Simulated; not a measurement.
Coupled-cluster diagnostics for diborane 1,2-di Me (C₂H₁₀B₂).

Geometry of the singlet (B3LYP-D4/def2-SVP):

```xyz
14

B    -0.5805    0.8947   -0.4644
C     0.6189    1.7583    0.0995
H    -1.4909    1.4129   -1.0634
H    -1.1459    0.1223    0.4650
B    -0.6915   -0.8964   -0.2671
C     0.4009   -1.7570    0.4867
H    -1.6664   -1.4170   -0.7516
H    -0.1745   -0.1240   -1.2243
H     1.1093    2.3068   -0.7235
H     1.3916    1.1801    0.6286
H     0.2373    2.5284    0.7920
H     0.8064   -2.5294   -0.1895
H    -0.0620   -2.3026    1.3273
H     1.2474   -1.1771    0.8848
```

Correlated methods freeze 4 core orbitals.

(1) Estimate the CCSD(T) correlation energy, the shares of MP2 and (T), T1 and the reference's ⟨S²⟩ for: charge 0, singlet, own geometry in def2-TZVPP; and the rough time on 4 threads of Arm Neoverse V2 on a shared host.

## Answers

(1) 
```tsv
state	basis	correlation (eV)	MP2 share (%)	(T) share (%)	T1	⟨S²⟩ (pure)	wall time
charge 0, singlet, own geometry	def2-TZVPP	-18.882	88.2	3.5	0.010	0.00 (0.00)	6 min
```
Customary marks for T1 are 0.02 (closed shells), 0.045 (open shells) and about 0.05 (3d metals). T1 stays under 0.02 throughout.
